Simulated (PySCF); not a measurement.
# Finite-field polarisability of I²⁺ (iodine, charge +2)

[Kr] 4d10 5s2 5p3, high-spin 4S determinant. Computed with PySCF 2.14 in ANO-RCC-VTZP, with the spin-free X2C one-electron Hamiltonian (Gaussian nucleus). Frozen: [Kr] 4d10. Energy changes in a uniform field (μhartree):

```csv
axis,F (au),HF,MP2,CCSD,CCSD(T)
x,0.0039,-98.795,-97.848,-98.015,-97.938
x,0.0078,-395.196,-391.406,-392.079,-391.772
```

Question: Derive α along x at CCSD(T) from the two fields.

Answer: With ΔE = −αF²/2 − γF⁴/24, α = −(16 ΔE(F) − ΔE(2F))/(6F²) = 12.88 bohr³.

Question: And the mean polarisability at each level?

Answer: HF 12.99, MP2 12.87, CCSD 12.89, CCSD(T) 12.88 bohr³.

The basis has no added diffuse functions, which lowers α.

The PySCF run behind this took 7.1 s on one thread of Arm Neoverse V2. The host was shared with other jobs. Work shared with other runs, such as the integrals, isn't counted.
